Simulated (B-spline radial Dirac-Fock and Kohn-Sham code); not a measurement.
## Np²⁵⁺: eigenvalues, ΔSCF and the reference

System: Np²⁵⁺, configuration [Xe] 4f14.

The density-functional columns are spherical, spin-unpolarised Dirac-Kohn-Sham results without Breit or QED terms: −ε is minus the orbital energy of the initial state and ΔSCF the difference of two total energies. The reference in the last column comes from Dirac-Fock ΔSCF + Breit + QED. All numbers are from a radial atomic solver, in eV; a selection of levels is shown. For the 1s level of heavy atoms much of the gap between ΔSCF and the reference is the Breit and QED part, -765.0 eV here; for other levels the error of the functional can be larger.

```
     level    LDA −ε  LDA ΔSCF  Dirac-Fock
    K (1s)  119284.5  120082.3    119319.9
   L1 (2s)   22889.2   23053.7     23086.4
L2 (2p1/2)   22133.2   22345.3     22255.2
L3 (2p3/2)   18097.8   18264.2     18263.1
   M1 (3s)    6260.0    6318.3      6388.6
M2 (3p1/2)    5910.2    5972.8      6013.8
M3 (3p3/2)    4976.1    5031.0      5081.3
M4 (3d3/2)    4414.0    4478.3      4493.7
M5 (3d5/2)    4225.1    4286.8      4308.0
   N1 (4s)    2050.5    2081.9      2129.0
N2 (4p1/2)    1891.1    1922.6      1958.4
N3 (4p3/2)    1642.9    1672.0      1709.0
N4 (4d3/2)    1386.5    1415.9      1436.3
N5 (4d5/2)    1340.5    1369.3      1390.2
N6 (4f5/2)    1003.2    1033.1      1033.2
N7 (4f7/2)     990.9    1020.5      1021.3
   O1 (5s)     886.4     904.7       910.1
O2 (5p1/2)     819.9     837.8       833.3
O3 (5p3/2)     748.0     764.5       762.0
```

For the outermost level NIST gives 770 ± 40 eV (theoretical); the differences from it are LDA −ε -21.96, LDA ΔSCF -5.50, Dirac-Fock -7.97 eV.

Values without a named source are computed, but for edge energies of neutral atoms, which are taken from tables.
